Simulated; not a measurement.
## Nudged elastic band run: Si16F, charge -1

The input (input.yaml):

```yaml
crystal:
  lattice:
    - [0.0, 5.43, 5.43]
    - [5.43, 0.0, 5.43]
    - [5.43, 5.43, 0.0]
  atoms:
    - { symbol: Si, position: [-0.00032119, 0.00054103, 0.00061132] }
    - { symbol: Si, position: [0.12225846, 0.12616628, 0.12555459] }
    - { symbol: Si, position: [-0.00039746, 0.00086105, 0.49865462] }
    - { symbol: Si, position: [0.12514768, 0.12530031, 0.62466227] }
    - { symbol: Si, position: [-0.00029522, 0.49933048, 0.000507] }
    - { symbol: Si, position: [0.1245928, 0.62440604, 0.12666383] }
    - { symbol: Si, position: [-0.00101534, 0.49984293, 0.50103279] }
    - { symbol: Si, position: [0.12501054, 0.62482208, 0.62452556] }
    - { symbol: Si, position: [0.50049986, 9.455e-05, -0.00053955] }
    - { symbol: Si, position: [0.62658962, 0.12618958, 0.12558034] }
    - { symbol: Si, position: [0.50119004, 0.0012601, 0.49855659] }
    - { symbol: Si, position: [0.6266155, 0.12621599, 0.62109732] }
    - { symbol: Si, position: [0.50076666, 0.4992298, 0.00090934] }
    - { symbol: Si, position: [0.62658298, 0.62180679, 0.12557285] }
    - { symbol: Si, position: [0.50108668, 0.49915403, 0.49858163] }
    - { symbol: Si, position: [0.62430494, 0.62535359, 0.62505715] }
    - { symbol: F, position: [0.25197476, 0.75034855, 0.74791375] }
total_charge: -1
basis:
  ecutwfc: 420.0
kpoints:
  mp_grid: { grid: [2, 2, 2] }
hamiltonian:
  xc: pbesol
  pseudopotentials: { kind: paw, paw: { folder: soft_1 } }
scf:
  occupations: { method: gaussian, width: 0.05 }
  lower_state_search: "off"
neb:
  images: 5
  f_tol: 0.05
  initial_path: idpp
  max_iterations: 45
  final_atoms:
    - { symbol: Si, position: [-0.0006646, 0.00399985, -0.00156484] }
    - { symbol: Si, position: [0.124496, 0.12651363, 0.12382813] }
    - { symbol: Si, position: [-0.00040997, 0.0008779, 0.49983963] }
    - { symbol: Si, position: [0.12442216, 0.12653048, 0.62537347] }
    - { symbol: Si, position: [-0.00065471, 0.49959784, -0.00154405] }
    - { symbol: Si, position: [0.12544849, 0.62570722, 0.12452756] }
    - { symbol: Si, position: [-0.00065652, 0.49959602, 0.50281217] }
    - { symbol: Si, position: [0.12462449, 0.62487808, 0.62534623] }
    - { symbol: Si, position: [0.50045943, 0.00071022, -0.00069812] }
    - { symbol: Si, position: [0.62628642, 0.12654857, 0.12362325] }
    - { symbol: Si, position: [0.50036605, 0.00061606, 0.49958287] }
    - { symbol: Si, position: [0.62507263, 0.12531803, 0.62475128] }
    - { symbol: Si, position: [0.50373809, 0.49959042, -0.0015615] }
    - { symbol: Si, position: [0.62625685, 0.62474664, 0.1238286] }
    - { symbol: Si, position: [0.50062594, 0.49983867, 0.4998413] }
    - { symbol: Si, position: [0.62627393, 0.62467202, 0.62537945] }
    - { symbol: F, position: [0.37562205, 0.87585758, 0.37445736] }
  order_check: true
```

Command:

```bash
$ dft run input.yaml --threads 1 --pin off --max-ram 3072MiB --backend cpu --events-out ev --progress --plain --runs-dir out
```

Output, in part (warnings, iteration lines):

```
NEB end point (image 0): max|allowed force component| = 1.736e-2 eV/Å (the criterion of neb.relax_end_points is 1.000e-2)
NEB end point (image 6): max|allowed force component| = 2.882e-3 eV/Å (the criterion of neb.relax_end_points is 1.000e-2)
NEB iter   1: max|band force component| = 9.595e-1 eV/Å  barrier→ = 0.9114 eV  barrier← = 0.9116 eV  Δτ_max = 0.0596 Å  (77 SCF iters)
NEB iter   2: max|band force component| = 3.225e-1 eV/Å  barrier→ = 0.7508 eV  barrier← = 0.7511 eV  CI = image 3  Δτ_max = 0.0558 Å  (35 SCF iters)
NEB iter   3: max|band force component| = 1.968e-1 eV/Å  barrier→ = 0.7290 eV  barrier← = 0.7293 eV  CI = image 3  Δτ_max = 0.0651 Å  (35 SCF iters)
NEB iter   4: max|band force component| = 8.840e-2 eV/Å  barrier→ = 0.7170 eV  barrier← = 0.7172 eV  CI = image 3  Δτ_max = 0.0188 Å  (34 SCF iters)
NEB iter   5: max|band force component| = 3.061e-2 eV/Å  barrier→ = 0.7152 eV  barrier← = 0.7154 eV  CI = image 3  CI's point: of a kind that is not told: the force calls were inconclusive, a negative curvature could not be distinguished from the path's own, the only one lies far off the path, or fixed occupations may fill a level only in part  Δτ_max = 0.0000 Å  (241 SCF iters)
```

The forces met the threshold. By the program's own check the climbing image is of a kind that is not told: the force calls were inconclusive, a negative curvature could not be distinguished from the path's own, the only one lies far off the path, or fixed occupations may fill a level only in part (lowest curvatures found: -3.26 and 0.81 eV/Å²). Limits of this set-up: PAW files made for another functional, a small cell, in which the defect meets its images, charged cell in a uniform background, uncorrected.

Final band:

| image | path coordinate (Å) | energy (eV) |
| --- | --- | --- |
| 0 | 0.00 | 0.00 |
| 1 | 0.38 | 0.15 |
| 2 | 0.77 | 0.51 |
| 3 | 1.15 | 0.72 |
| 4 | 1.54 | 0.50 |
| 5 | 1.93 | 0.15 |
| 6 | 2.32 | 0.00 |

Run time: 5.5 min on 1 thread of Arm Neoverse V2, with other jobs on the host, peak memory 0.86 GiB.
